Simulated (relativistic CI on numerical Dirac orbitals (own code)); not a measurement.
**Inner-shell lines of Pb49+**

Calculated at this level of theory: Dirac-Coulomb-Breit CI, orbitals from a KLI potential per configuration, QED by a radiative potential, unscaled Slater integrals (own radial code, finite nucleus).

Configuration list (outside the closed core [Ne] 3s2 3d10): 3p⁶4s²4p³, 3p⁵4s²4p³4d, 3p⁵4s²4p³5s, 3p⁵4s²4p³5d, 3p⁶4s4p⁴, 3p⁵4s4p⁴5s. Levels of other configurations are missing.

The table holds the strongest lines. The upper levels have an inner-shell vacancy. Auger decay, open to those above the ionisation limit, is not computed, and radiative decays to configurations outside the model are missing too. Absolute energies can be off by a few tenths of a per cent, so close lines can change order. LS names give the leading component, which can be well under half, for lower levels too. Brackets number the levels in order of energy.

| λ (Å) | Upper | Lower | A (s⁻¹) | gA (s⁻¹) |
| --- | --- | --- | --- | --- |
| 4.12043 | 3p⁵4s²4p³4d ²D5/2 [84] | 3p⁶4s²4p³ ²D°5/2 [3] | 3.75e+13 | 2.25e+14 |
| 4.12028 | 3p⁵4s²4p³4d ²D5/2 [28] | 3p⁶4s²4p³ ²P°3/2 [1] | 5.39e+13 | 3.23e+14 |
| 4.11732 | 3p⁵4s²4p³4d ²P3/2 [76] | 3p⁶4s²4p³ ⁴S°3/2 [2] | 4.98e+13 | 1.99e+14 |
| 4.1134 | 3p⁵4s²4p³4d ²D3/2 [30] | 3p⁶4s²4p³ ²P°3/2 [1] | 4.60e+13 | 1.84e+14 |
| 4.11336 | 3p⁵4s²4p³4d ⁴P5/2 [82] | 3p⁶4s²4p³ ⁴S°3/2 [2] | 1.40e+14 | 8.39e+14 |
| 4.113 | 3p⁵4s²4p³4d ²F7/2 [88] | 3p⁶4s²4p³ ²D°5/2 [3] | 1.55e+14 | 1.24e+15 |
| 4.10961 | 3p⁵4s²4p³4d ²D5/2 [32] | 3p⁶4s²4p³ ²P°3/2 [1] | 1.05e+14 | 6.29e+14 |
| 4.10919 | 3p⁵4s²4p³4d ²P1/2 [33] | 3p⁶4s²4p³ ²P°3/2 [1] | 9.74e+13 | 1.95e+14 |
| 4.1084 | 3p⁵4s²4p³4d ²D5/2 [135] | 3p⁶4s²4p³ ²P°3/2 [8] | 1.54e+14 | 9.22e+14 |
| 4.10706 | 3p⁵4s²4p³4d ²D3/2 [100] | 3p⁶4s²4p³ ²P°1/2 [4] | 1.13e+14 | 4.54e+14 |
| 4.10306 | 3p⁵4s²4p³4d ²D5/2 [93] | 3p⁶4s²4p³ ²D°5/2 [3] | 6.94e+13 | 4.16e+14 |
| 4.10187 | 3p⁵4s²4p³4d ²P3/2 [140] | 3p⁶4s²4p³ ²P°3/2 [8] | 1.48e+14 | 5.93e+14 |
| 4.09874 | 3p⁵4s²4p³4d ²D3/2 [35] | 3p⁶4s²4p³ ²P°3/2 [1] | 1.03e+14 | 4.12e+14 |
| 4.09816 | 3p⁵4s²4p³4d ²P3/2 [92] | 3p⁶4s²4p³ ⁴S°3/2 [2] | 6.64e+13 | 2.66e+14 |
| 4.09544 | 3p⁵4s²4p³4d ²D3/2 [100] | 3p⁶4s²4p³ ²D°5/2 [3] | 4.44e+13 | 1.78e+14 |
| 4.08898 | 3p⁵4s²4p³4d ²D3/2 [107] | 3p⁶4s²4p³ ²D°5/2 [3] | 4.59e+13 | 1.84e+14 |
| 3.55482 | 3p⁵4s²4p³4d ²D3/2 [170] | 3p⁶4s²4p³ ²P°1/2 [4] | 4.77e+13 | 1.91e+14 |
| 3.553 | 3p⁵4s²4p³4d ⁴P3/2 [166] | 3p⁶4s²4p³ ⁴S°3/2 [2] | 6.48e+13 | 2.59e+14 |
| 3.55188 | 3p⁵4s²4p³4d ²F7/2 [169] | 3p⁶4s²4p³ ²D°5/2 [3] | 7.19e+13 | 5.76e+14 |
| 3.5518 | 3p⁵4s²4p³4d ²D5/2 [149] | 3p⁶4s²4p³ ²P°3/2 [1] | 7.14e+13 | 4.29e+14 |
| 3.54098 | 3p⁵4s²4p³4d ²D5/2 [171] | 3p⁶4s²4p³ ²D°5/2 [3] | 3.65e+13 | 2.19e+14 |
| 3.53993 | 3p⁵4s²4p³4d ²D5/2 [215] | 3p⁶4s²4p³ ²P°3/2 [8] | 6.46e+13 | 3.87e+14 |
| 3.1004 | 3p⁵4s²4p³5d ²D5/2 [260] | 3p⁶4s²4p³ ²P°3/2 [1] | 6.77e+13 | 4.06e+14 |
| 3.10031 | 3p⁵4s²4p³5d ²P3/2 [261] | 3p⁶4s²4p³ ²P°3/2 [1] | 8.46e+13 | 3.39e+14 |
| 3.09912 | 3p⁵4s²4p³5d ²P1/2 [262] | 3p⁶4s²4p³ ²P°3/2 [1] | 9.20e+13 | 1.84e+14 |
| 3.0982 | 3p⁵4s²4p³5d ²F7/2 [344] | 3p⁶4s²4p³ ²D°5/2 [3] | 4.92e+13 | 3.93e+14 |
| 3.09808 | 3p⁵4s²4p³5d ²F5/2 [323] | 3p⁶4s²4p³ ⁴S°3/2 [2] | 5.76e+13 | 3.46e+14 |
| 3.09735 | 3p⁵4s²4p³5d ²D5/2 [346] | 3p⁶4s²4p³ ²D°5/2 [3] | 6.32e+13 | 3.79e+14 |
| 3.09703 | 3p⁵4s²4p³5d ²P3/2 [350] | 3p⁶4s²4p³ ²D°5/2 [3] | 5.58e+13 | 2.23e+14 |
| 3.097 | 3p⁵4s²4p³5d ²D3/2 [328] | 3p⁶4s²4p³ ⁴S°3/2 [2] | 4.41e+13 | 1.77e+14 |
| 3.09664 | 3p⁵4s²4p³5d ²D3/2 [358] | 3p⁶4s²4p³ ²P°1/2 [4] | 4.69e+13 | 1.88e+14 |
| 3.08349 | 3p⁵4s²4p³5d ²F7/2 [369] | 3p⁶4s²4p³ ²D°5/2 [3] | 2.21e+13 | 1.77e+14 |
| 2.75796 | 3p⁵4s²4p³5d ²D5/2 [484] | 3p⁶4s²4p³ ²D°5/2 [3] | 3.00e+13 | 1.80e+14 |
| 2.757 | 3p⁵4s²4p³5d ⁴G5/2 [480] | 3p⁶4s²4p³ ⁴S°3/2 [2] | 3.08e+13 | 1.85e+14 |
| 2.75554 | 3p⁵4s²4p³5d ²D5/2 [449] | 3p⁶4s²4p³ ²P°3/2 [1] | 4.28e+13 | 2.57e+14 |

Time and hardware: the run behind this took 0.79 s (wall time) on one thread (processor not recorded).
